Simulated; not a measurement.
`CN(BF)CF` + H₂S → `FBS` + `CNCF`  (ligand exchange at a B–N bond)

Calculated with an electronic-structure code (gas phase, PBE0-D4/def2-TZVP geometries, no zero-point term in ΔE). CCSD(T)/CBS is the MP2 limit (def2-TZVPP, def2-QZVPP) plus CCSD(T) − MP2 in def2-TZVPP, frozen cores. This one scheme is used for every species. DFT in def2-TZVPP. B3LYP here is the variant with VWN-RPA as its local correlation; programs differ in this. HSE06 is defined as in plane-wave codes. Each species was taken in one conformer, which may not be the lowest.

```
             level  ΔE (kcal/mol)  difference from CCSD(T)/CBS
       LDA (SPW92)           12.1                          0.0
            PBE-D4            9.5                         -2.6
         revPBE-D4            9.3                         -2.8
           BLYP-D4           10.9                         -1.2
         r2SCAN-D4           10.4                         -1.7
            B97M-V           10.5                         -1.6
           PBE0-D4           10.6                         -1.5
          B3LYP-D4           11.7                         -0.4
        r2SCAN0-D4           11.2                         -0.9
          HSE06-D4           10.5                         -1.6
          BHLYP-D4           12.8                          0.7
           ωB97X-V           11.4                         -0.7
            B2PLYP           11.4                         -0.7
          PBE-QIDH           11.3                         -0.8
               PBE            8.9                         -3.2
            revPBE            7.6                         -4.5
              BLYP            9.6                         -2.5
            r2SCAN           10.2                         -1.9
              PBE0           10.0                         -2.1
             B3LYP           10.8                         -1.3
           r2SCANh           10.5                         -1.6
           r2SCAN0           11.0                         -1.1
             HSE06           10.0                         -2.1
         CAM-B3LYP           12.2                          0.1
           LC-ωPBE           10.9                         -1.2
RPA@PBE/def2-TZVPP           12.5                          0.4
      MP2/def2-SVP           12.9                          0.8
     CCSD/def2-SVP           13.4                          1.3
  CCSD(T)/def2-SVP           13.2                          1.1
     HF/def2-TZVPP           12.3                          0.2
    MP2/def2-TZVPP           12.1                          0.0
SCS-MP2/def2-TZVPP           12.4                          0.3
   CCSD/def2-TZVPP           12.8                          0.7
CCSD(T)/def2-TZVPP           12.5                          0.4
     HF/def2-QZVPP           12.5                          0.4
    MP2/def2-QZVPP           12.0                         -0.1
SCS-MP2/def2-QZVPP           12.2                          0.1
      HF/CBS(def2)           12.5                          0.4
     MP2/CBS(def2)           11.7                         -0.4
    CCSD/CBS(def2)           12.4                          0.3
       CCSD(T)/CBS           12.1                            0
```

Largest T1 diagnostic among the species: 0.014.

From r2SCAN to r2SCAN0 (25 % exact exchange), in def2-TZVPP and without D4, ΔE moves by +0.7 kcal/mol. Leaving LDA and LC-ωPBE aside and taking each functional with its dispersion term where it has one, the values, not all of them listed here, spread over 3.5 kcal/mol, from revPBE-D4 to CAM-B3LYP-D4. LDA lies +3.2 kcal/mol from PBE without D4. At CCSD(T), def2-SVP lies +1.1 kcal/mol from the extrapolated value and def2-TZVPP +0.4 kcal/mol.

CCSD(T)/CBS has its own doubt, a few kJ/mol and more with outer-core shells, so smaller differences from it don't rank the levels.

Wall times of runs on species here (3 to 12 atoms): BLYP-D4/def2-TZVPP single point (4 runs), 0.2 to 2.1 s each on 2 to 4 threads; PBE0-D4/def2-TZVPP single point (4 runs), 0.25 to 2.8 s each on 2 to 4 threads; r2SCAN-D4/def2-TZVPP single point (4 runs), 0.45 to 4.4 s each on 2 to 4 threads; BHLYP-D4/def2-TZVPP single point (4 runs), 0.7 to 75 s each on 2 to 4 threads; MP2/def2-QZVPP single point (2 runs), 19 to 27 s each on 2 to 4 threads; CCSD(T)/def2-QZVPP single point (2 runs), 8 s to 3.1 min each on 2 threads. They ran on AMD EPYC 7B13 or Intel Xeon Platinum 8375C (where recorded). Some hosts were shared with other jobs. The program was a development build.
